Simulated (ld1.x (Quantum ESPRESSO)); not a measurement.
**PBE TM dataset for radium (Ra), non-relativistic all-electron reference.**

```json
{
  "Element": "Ra (Z = 88)",
  "Generator": "ld1.x (Quantum ESPRESSO) 7.5",
  "Type": "norm-conserving Troullier–Martins (Kleinman–Bylander form)",
  "Functional": "PBE",
  "Relativity": "non-relativistic",
  "Frozen core": "[Xe] 4f14 5d10 6s2",
  "Valence charge": "8",
  "Reference configuration": "6p6 6d0 7s0.5 7p0 (charge +1.5)",
  "Partial waves": "6p (bound): rc 1.95 bohr; 6d (bound, empty): rc 4.15 bohr; 5f channel at -0.2 Ry: rc 4.25 bohr; 7s (bound): rc 3.65 bohr",
  "Local potential": "the s channel",
  "Core correction": "Bessel-smoothed model core inside 1.75 bohr"
}
```

- Cutoffs needed: 30 Ry and 45 Ry (the cutoffs (Ry, on a coarse ladder) from which the occupation-weighted sum of valence levels, in a spherical-Bessel basis at the reference potential, stays within 10 and 1 mRy of its value at 400 Ry)
- Ghost test: no extra level below or beside the all-electron valence levels (p, d, f, s tested) (spherical-Bessel basis up to 400 Ry, 20 bohr box)
- Largest excitation error: -582 meV (all-electron minus pseudo) for 6p6 6d0 7s0 7p2, out of 7 test configurations

Timing: the calculation behind this took 1.1 s of wall time on one thread (processor not recorded).
